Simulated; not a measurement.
All-electron atom: the einsteinium ion Es0.8+ in [Xe] 4f14 5d10 5f11 6s1.2 6p6 7s2 (fractional occupations, a model configuration). All-electron calculation, Dirac Kohn-Sham, PBE, spin-unpolarised, spherical densities, point nucleus; open shells are shared between the two j in proportion to 2j + 1. Program: a radial shooting solver on a logarithmic mesh with Libxc functionals.

Radial electron density D(r) = 4 pi r^2 rho(r):

| r (bohr) | D(r) (e/bohr) |
|---|---|
| 0.0009541 | 33.48 |
| 0.00112 | 40.39 |
| 0.001314 | 48.45 |
| 0.001542 | 57.73 |
| 0.001795 | 67.69 |
| 0.002106 | 79.33 |
| 0.002472 | 91.97 |
| 0.002901 | 105.3 |
| 0.003404 | 118.8 |
| 0.003995 | 131.9 |
| 0.004651 | 143.0 |
| 0.005458 | 152.5 |
| 0.006405 | 158.7 |
| 0.007516 | 161.0 |
| 0.00882 | 159.2 |
| 0.01027 | 154.2 |
| 0.01205 | 147.3 |
| 0.01414 | 141.2 |
| 0.01659 | 139.2 |
| 0.01947 | 143.8 |
| 0.02267 | 154.9 |
| 0.0266 | 171.2 |
| 0.03122 | 186.9 |
| 0.03664 | 194.9 |
| 0.04299 | 190.9 |
| 0.05005 | 177.8 |
| 0.05873 | 163.2 |
| 0.06892 | 159.2 |
| 0.08088 | 170.5 |
| 0.09492 | 187.5 |
| 0.1114 | 191.8 |
| 0.1297 | 174.6 |
| 0.1522 | 144.3 |
| 0.1786 | 125.3 |
| 0.2096 | 129.9 |
| 0.2459 | 142.6 |
| 0.2863 | 138.3 |
| 0.336 | 109.9 |
| 0.3943 | 75.27 |
| 0.4627 | 54.96 |
| 0.5429 | 50.25 |
| 0.6321 | 48.91 |
| 0.7418 | 42.72 |
| 0.8705 | 33.04 |
| 1.021 | 24.27 |
| 1.199 | 17.83 |
| 1.396 | 13.07 |
| 1.638 | 8.787 |
| 1.922 | 5.375 |
| 2.255 | 3.098 |
| 2.647 | 1.832 |
| 3.106 | 1.175 |
| 3.616 | 0.7835 |
| 4.243 | 0.4632 |
| 4.979 | 0.2271 |
| 5.843 | 0.08801 |
| 6.857 | 0.02569 |
| 7.983 | 0.005834 |
| 9.368 | 0.0008410 |

D(r) has 4 maxima, at r = 0.00758, 0.0378, 0.106, 0.258 bohr, and minima at 0.0162, 0.0662, 0.186 bohr, inside which lie 2.11, 10.77, 30.20 electrons.

Run time: the calculation behind this took 0.24 s (wall time) on one thread (processor not recorded).
